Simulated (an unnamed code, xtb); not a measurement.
**Relative energy of two structures of CH4F2SnTe**

Structure I is a singlet given by its coordinates and structure II is a singlet given by its coordinates. Both are isolated molecules in the gas phase, relaxed with r2SCAN-D4/def2-SVP.

I (Å):

```csv
atom,x (Å),y (Å),z (Å)
C,1.1232,1.1318,-0.2808
F,2.6569,3.6893,-0.8110
F,3.0496,2.3455,1.7330
Sn,4.1872,2.9409,0.2059
Te,3.0187,0.1253,-0.5311
H,1.0912,1.3549,0.7929
H,0.3144,0.4638,-0.5984
H,1.1773,2.0707,-0.8460
H,2.9421,0.1248,-2.2004
```

Close contacts (Å): C1–Te5 2.16, F2–Sn4 1.98, F3–Sn4 2.00, Sn4–Te5 3.14, C1–H6 1.10, C1–H7 1.10, C1–H8 1.10, Te5–H9 1.67.

II (Å):

```
atom   x (Å)   y (Å)    z (Å)
   C  0.6155  1.5152  -1.2086
   F  3.5364  2.4766  -1.1310
   F  3.5676  1.0986   2.9075
  Sn  2.6088  0.5788  -1.3907
  Te  3.4193  1.9410   1.1279
   H  0.0023  1.0247  -0.4344
   H  0.7307  2.5814  -0.9556
   H  0.0755  1.4399  -2.1670
   H  4.9970  1.5188   0.7926
```

Close contacts (Å): C1–Sn4 2.21, F2–Sn4 2.13, F2–Te5 2.32, F3–Te5 1.97, Sn4–Te5 2.98, C1–H6 1.10, C1–H7 1.10, C1–H8 1.10, Te5–H9 1.67.

Q: Which of the two would you expect CCSD(T)/def2-SVP + ΔMP2/def2-TZVPP electronic energies to favour?

A: Structure I; the calculation gives E(II) − E(I) = +38.8 kcal/mol.

Level by level:

| level | geometry | E(II) − E(I) (kcal/mol) | departure from the last row (kcal/mol) | job, with rough time for the two |
| --- | --- | --- | --- | --- |
| GFN2-xTB | GFN2-xTB | +22.4 | −16.4 | optimisation |
| HF/STO-3G | GFN2-xTB | +59.8 | +20.9 | single point, 2.8 s |
| r2SCAN-D4/def2-SVP//GFN2-xTB | GFN2-xTB | +35.6 | −3.3 | single point, 5.3 s |
| r2SCAN-D4/def2-SVP | r2SCAN-D4/def2-SVP | +36.6 | −2.2 | optimisation, 1.9 min |
| HF/def2-SVP | r2SCAN-D4/def2-SVP | +42.4 | +3.6 | part of the CCSD(T) run |
| MP2/def2-SVP | r2SCAN-D4/def2-SVP | +41.7 | +2.8 | part of the CCSD(T) run |
| CCSD(T)/def2-SVP | r2SCAN-D4/def2-SVP | +39.9 | +1.0 | single point |
| CCSD(T)/def2-SVP + ΔMP2/def2-TZVPP | r2SCAN-D4/def2-SVP | +38.8 |  | single point, 98 s |

The levels shown agree on the order. The largest departure from CCSD(T)/def2-SVP + ΔMP2/def2-TZVPP is that of HF/STO-3G, 20.9 kcal/mol. The last row adds to CCSD(T) the change of the MP2 difference between the two basis sets, here −1.0 kcal/mol.

With harmonic frequencies from r2SCAN-D4/def2-SVP (ideal gas, rigid rotor, one conformer each, 1000 K, 1 atm): on the last row, ΔE + ΔZPE = +37.9 kcal/mol. A mode under 50 cm⁻¹ makes harmonic enthalpies and free energies unreliable, so none is given.

The correlated steps freeze 11 core orbitals; the filled d shell of Sn and Te is correlated, in a basis made for valence electrons. Atoms past krypton carry core potentials in the def2 sets, other sets are all-electron and non-relativistic, and no spin–orbit term is included. Codes used: unnamed code, xtb 6.7.1; the last row on 2 threads of Arm Neoverse V1 on a shared host.
